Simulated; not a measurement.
An input meant for the cluster Ge₃O₃ (charge 0, singlet).

```yaml
crystal:
  periodic: [false, false, false]
  atoms:
    - {symbol: Ge, position_ang: [-0.847986, 3.401375, 1.133334]}
    - {symbol: Ge, position_ang: [1.326293, -0.533184, -3.395646]}
    - {symbol: Ge, position_ang: [-0.479447, -2.868186, 2.261551]}
    - {symbol: O, position_ang: [0.719059, -2.799069, -0.925964]}
    - {symbol: O, position_ang: [0.386462, 2.361237, -1.866050]}
    - {symbol: O, position_ang: [-1.104401, 0.437828, 2.792776]}
basis:
  gaussian: {orbitals: aug-cc-pVDZ, fitting: {mean_field: def2-universal-jkfit}}
hamiltonian: {xc: {name: wB97X}}
scf: {lower_state_search: full}
output: {forces: true}
```

```sh
$ dft run in.yaml --threads 4 --pin off --events-out ev --progress --plain --max-ram 4787MiB
```

It prints (some lines left out):

```
Functional definition: wB97X
1029 factors; integrals over basis functions are off by at most 2.4e-1 eV
1029 factors; integrals over basis functions are off by at most 1.5e-3 eV
mean field evaluation 1: about -175607.2188 eV, gradient 1.4e2 eV
mean field evaluation 2: about -175607.2283 eV, gradient 1.4e2 eV
mean field evaluation 4: about -175629.1986 eV, gradient 1.0e2 eV
mean field evaluation 8: about -175631.7249 eV, gradient 1.3e2 eV
mean field evaluation 16: about -175669.9987 eV, gradient 8.7e-2 eV
mean field evaluation 32: about -175670.4226 eV, gradient 4.3e-1 eV
mean field evaluation 64: about -175648.4934 eV, gradient 6.5e1 eV
mean field evaluation 96: about -175661.9644 eV, gradient 1.4e1 eV
mean field -175670.43853478 eV, -6455.7695424533 hartree, gradient 2.1e-5 eV, S^2 0.000000; 7 other end points of the search recorded, 0 dependent functions left out
reference -175670.43846860 eV, -6455.7695400213 hartree; 60, 60 occupied and 117, 117 virtual orbitals, 1029 factors
Total energy: -175670.43846860 eV, -6455.7695400213 hartree
Atom 0 at    -0.847986     3.401375     1.133334 Å, force     0.319389    -2.316404    -0.102472 eV/Å
Atom 1 at     1.326293    -0.533184    -3.395646 Å, force    -0.844688     0.979643     1.951323 eV/Å
Atom 2 at    -0.479447    -2.868186     2.261551 Å, force     0.527135     1.337146    -1.847220 eV/Å
Atom 3 at     0.719059    -2.799069    -0.925964 Å, force    -0.405163     0.346354     0.925933 eV/Å
Atom 4 at     0.386462     2.361237    -1.866050 Å, force     0.190617    -1.041243    -0.144125 eV/Å
Atom 5 at    -1.104401     0.437828     2.792776 Å, force     0.212711     0.694504    -0.783439 eV/Å
Dipole moment:    -0.001172    -0.000108    -0.000765 e Å
```

Task: Something in this input is off. What?

Result: The coordinates are in bohr but typed as ångström. Self-consistency was reached. The result belongs to that input, not to the species as meant.

Cost: the calculation behind this (6 atoms in its input) took 68 s on 4 threads of Arm Neoverse V1. The host was shared with other jobs. The program was a development build.
